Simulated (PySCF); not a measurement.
## Rf⁹³⁺: ionisation energy

Rf⁹³⁺ [Ne] 3s1 (2S) → Rf⁹⁴⁺ [Ne] (1S), as a difference of total energies. Computed with PySCF 2.14 in an even-tempered Gaussian basis (16 s from 39 bohr⁻², ratio 2.5; 13 p from 51 bohr⁻², ratio 2.5; 4 d from 180 bohr⁻², ratio 2.7; 4 f from 270 bohr⁻², ratio 2.7), with scalar relativity by spin-free X2C-1e. Correlated levels: outer shells: 1s2 frozen; virtual orbitals above 40 to 60 times the deepest correlated orbital energy dropped. The calculations carry no spin-orbit coupling.

```tsv
method	ionisation energy (eV)
UHF	16695.3
MP2 (outer shells)	16696.3
SCS-MP2 (outer shells)	16696.1
CCSD (outer shells)	16696.3
CCSD(T) (outer shells)	16696.3
```

Breit and QED terms and the two-electron picture change are absent.

For comparison: 16700 ± 400 eV (theoretical estimate listed by NIST; NIST Atomic Spectra Database, ionization energies).
